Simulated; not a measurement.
Results of a calculation; reference values are marked as such.
Species: Cm LXXXVII. Configuration: [Ne] (the NIST ground configuration). Level of theory: Dirac Kohn-Sham, exchange-only PBE, spin-unpolarised, spherical densities, finite nucleus; Fermi nuclear charge, rms radius 5.8153 fm (a radial shooting solver on a logarithmic mesh with Libxc functionals).

Normalised radial functions P(r) = r R(r) (large component), r in bohr:

r,1s1/2,2p1/2,2p3/2
0.0009127,2.9687,0.2282,0.0217
0.001208,3.5308,0.2927,0.0361
0.001598,4.1595,0.3778,0.0599
0.002114,4.8400,0.4915,0.0987
0.002797,5.5418,0.6445,0.1614
0.003701,6.2123,0.8511,0.2614
0.004897,6.7725,1.1288,0.4174
0.006479,7.1163,1.4966,0.6546
0.008573,7.1228,1.9699,1.0025
0.01134,6.6860,2.5500,1.4878
0.01501,5.7656,3.2059,2.1189
0.01986,4.4452,3.8519,2.8582
0.02628,2.9560,4.3334,3.5901
0.03477,1.6170,4.4463,4.1059
0.046,0.6834,4.0231,4.1515
0.06086,0.2055,3.0729,3.5697
0.08053,0.0394,1.8716,2.4795
0.1066,0.0042,0.8434,1.2996
0.141,0.0002,0.2546,0.4692
0.1865,0.0000,0.0451,0.1034

1s1/2: eigenvalue -137699 eV, 0 radial nodes, <r> = 0.0128 bohr, 90 % of the charge inside 0.0238 bohr. 2p1/2: eigenvalue -32478 eV, 0 radial nodes, <r> = 0.0419 bohr, 90 % of the charge inside 0.0712 bohr. 2p3/2: eigenvalue -27581 eV, 0 radial nodes, <r> = 0.0523 bohr, 90 % of the charge inside 0.0847 bohr.

Cost: the run behind this took 0.03 s (wall time) on one thread (processor not recorded).
